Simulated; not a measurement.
Consider the ligand exchange at a B–O bond: `BOC(=C)[SiH3]` + `C=CNC` → `BN(C)C=C` + `C=C(O)[SiH3]`.

Gas-phase electronic energies from the program, PBE0-D4/def2-TZVP geometries. CCSD(T)/CBS is the MP2 limit (def2-TZVPP, def2-QZVPP) plus CCSD(T) − MP2 in def2-TZVPP, frozen cores. Functionals use def2-TZVPP. B3LYP here is the variant with VWN-RPA as its local correlation; programs differ in this. One conformer a species, not always the lowest.

```tsv
level	ΔE (kJ/mol)
B3LYP-D4	-13.6
SCS-MP2/def2-TZVPP	-17.8
MP2/def2-QZVPP	-22.1
MP2/CBS(def2)	-22.5
```

(1) What does CCSD(T)/CBS give? (Best estimate.)

Largest T1 diagnostic among the species: 0.014.

Answers

(1) The calculation gave: -20.0 kJ/mol. The listed levels differ from it by 6.4, 2.2, -2.1, -2.5 kJ/mol.

In def2-TZVPP, CCSD(T) changes the Hartree–Fock value by −15.6 kJ/mol (the triples alone add −2.1 kJ/mol) and MP2 changes it by −18.0 kJ/mol.

CCSD(T)/CBS has its own doubt, a few kJ/mol and more with outer-core shells, so smaller differences from it don't rank the levels.

Wall-clock times of runs on species here: PBE0-D4/def2-TZVP vibrational analysis (3 runs), 2.1 to 2.3 min each. They ran on 2 to 4 threads of Arm Neoverse V2 or Intel Xeon Platinum 8488C (where recorded). Some shared hosts; development build.
